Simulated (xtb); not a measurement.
CH$_{3}$Se$_{2}$, charge -1, singlet, at a GFN2-xTB geometry (a state made from the parent by changing its charge), atoms displaced at random by about 0.06 Å a coordinate; xtb with GFN2-xTB.

This input is right and runs as meant.

xtb was given this input:
```
$ xtb mol.xyz --gfn 2 --chrg -1 --uhf 0 --ohess --json

# file mol.xyz
6

C     -2.17021795    -0.47713250     0.03942245
Se    -0.67668313     0.90559184    -0.09075632
Se     1.18944381    -0.64526820     0.02651996
H     -2.11089301    -0.78486297     0.92172451
H     -3.08579038     0.11509663    -0.00346662
H     -1.96345319    -1.18249276    -0.84979469
```

It converges to -10.29904 Eh.

Edit:
```diff
-$ xtb mol.xyz --gfn 2 --chrg -1 --uhf 0 --ohess --json
+$ xtb mol.xyz --gfn 2 --chrg -1 --uhf 0 --ohess --gnf2 --json
```

What does the program do after this edit?

An option is misspelt. The program ignores the option; the run is otherwise unchanged.

Edit:
```diff
-$ xtb mol.xyz --gfn 2 --chrg -1 --uhf 0 --ohess --json
+$ xtb mol.xyz --gfn 3 --chrg -1 --uhf 0 --ohess --json
```

What happens when this is run?

--gfn 3 names no method. The program accepts it and gives the same energy as the correct input, -10.29904 Eh, so here the slip does no harm.

Edit:
```diff
-$ xtb mol.xyz --gfn 2 --chrg -1 --uhf 0 --ohess --json
+$ xtb mol.xyz --gfn 2 --chrg -1 --uhf 0 --ohess --iterations 3 --json
```

What happens when this is run?

--iterations 3 is too few SCF cycles. The run doesn't converge: `-1- scf: Self consistent charge iterator did not converge`.
